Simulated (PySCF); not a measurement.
## `[CH3][GeH]([CH3])[O][GeH2][CH2][SiH3]`: 4 charge schemes on one density

Species: C3H14Ge2OSi.
Cartesian coordinates in Å at the PBE0-D3(BJ)/def2-SVP level; atoms count from 1:
```xyz
21
C3H14Ge2OSi angstrom
C     -2.6105   -1.1360   -1.4878
Ge    -1.2733   -1.1349   -0.0738
C     -1.6927    0.1888    1.2971
O      0.3062   -0.7308   -0.8076
Ge     1.0169    0.8615   -1.1459
C      2.0051    1.4062    0.4480
Si     2.6465   -0.0613    1.4411
H     -3.5875   -1.4618   -1.1003
H     -2.3070   -1.8188   -2.2942
H     -2.7198   -0.1253   -1.9087
H     -1.0872   -2.5395    0.5337
H     -2.6658   -0.0342    1.7604
H     -0.9246    0.1883    2.0840
H     -1.7476    1.1953    0.8546
H     -0.1091    1.8668   -1.4899
H      1.9594    0.6633   -2.3460
H      1.3553    2.0224    1.0909
H      2.8547    2.0386    0.1415
H      1.5248   -0.8041    2.0887
H      3.4168   -0.9963    0.5674
H      3.5590    0.4222    2.5258
```

Density: PBE0/pcSseg-1 (PySCF); schemes: Mulliken, IAO, Hirshfeld and ESP-fitted. Geometry: PBE0-D3(BJ)/def2-SVP, one conformer, isolated molecule. The calculation is non-relativistic, for germanium too.

Q: What partial charge does each atom carry?

A: In e; atoms taken as equivalent share a row and are averaged (×n: the atom named and its like, n in all):

```
       atom                       environment  Mulliken     IAO  Hirshfeld  ESP-fitted
      C1/C3     sp3 carbon bound to germanium    -0.581  -0.697     -0.209      -0.776
        Ge2  germanium bonded to 2 C, O and H    +0.811  +1.014     +0.443      +0.988
         O4             oxygen bonded to 2 Ge    -0.931  -0.825     -0.349      -0.607
        Ge5  germanium bonded to C, O and 2 H    +0.699  +0.854     +0.404      +0.511
         C6       sp3 carbon bound to silicon    -0.827  -0.813     -0.243      -0.510
        Si7                      SiH3 silicon    +0.508  +0.603     +0.299      +0.439
    H8 (×6)                   methyl hydrogen    +0.143  +0.153     +0.040      +0.187
        H11                     Ge–H hydrogen    -0.013  -0.110     -0.074      -0.173
    H15/H16                     Ge–H hydrogen    -0.019  -0.109     -0.073      -0.085
    H17/H18                methylene hydrogen    +0.175  +0.162     +0.042      +0.144
H19/H20/H21                     Si–H hydrogen    -0.085  -0.118     -0.080      -0.112
```

Mean size of the charges over all atoms: IAO 0.354 e, ESP-fitted 0.319 e, Mulliken 0.307 e, Hirshfeld 0.140 e. Each set sums to the total charge, 0, to within 0.001 e. The Mulliken scheme counts on each atom the diagonal of the density matrix times the overlap matrix over that atom's basis functions. The ESP scheme is a least-squares fit of atom-centred charges to the potential on four shells outside the van der Waals surface, with the total charge fixed.

Some averages cover members that differ in this geometry: C1/C3, ESP-fitted -0.807 to -0.745; H15/H16, ESP-fitted -0.107 to -0.062; H8 (×6), ESP-fitted +0.164 to +0.204; H19/H20/H21, ESP-fitted -0.126 to -0.092 e.

Lowest charge. The schemes don't all agree: Mulliken O4 (-0.931); IAO O4 (-0.825); Hirshfeld O4 (-0.349); ESP-fitted C1/C3 (-0.776).

Highest charge. All schemes agree: Mulliken Ge2 (+0.811); IAO Ge2 (+1.014); Hirshfeld Ge2 (+0.443); ESP-fitted Ge2 (+0.988).

Q: How many electrons does the Mulliken scheme count on Si7?

A: Z − q = 14 − (+0.508) = 13.492.

Q: How closely do the schemes follow one another over all atoms?

A: Correlation coefficient and root-mean-square difference: Mulliken with IAO 0.99, 0.082 e; IAO with Hirshfeld 0.98, 0.290 e; IAO with ESP-fitted 0.97, 0.122 e; Mulliken with Hirshfeld 0.95, 0.252 e; Mulliken with ESP-fitted 0.95, 0.139 e; Hirshfeld with ESP-fitted 0.93, 0.247 e.

Q: Sum the charges by element, for elements with more than one atom.

A: 
```json
{"element": "C", "atoms": "3", "Mulliken": "-1.990", "IAO": "-2.208", "Hirshfeld": "-0.661", "ESP-fitted": "-2.062"}
{"element": "Ge", "atoms": "2", "Mulliken": "+1.510", "IAO": "+1.868", "Hirshfeld": "+0.847", "ESP-fitted": "+1.499"}
{"element": "H", "atoms": "14", "Mulliken": "+0.902", "IAO": "+0.562", "Hirshfeld": "-0.137", "ESP-fitted": "+0.732"}
```

These values come from a run that also computed NMR shieldings. On Arm Neoverse V2, one thread, shared host, this took 51 s and 1.4 GiB of memory at its peak.
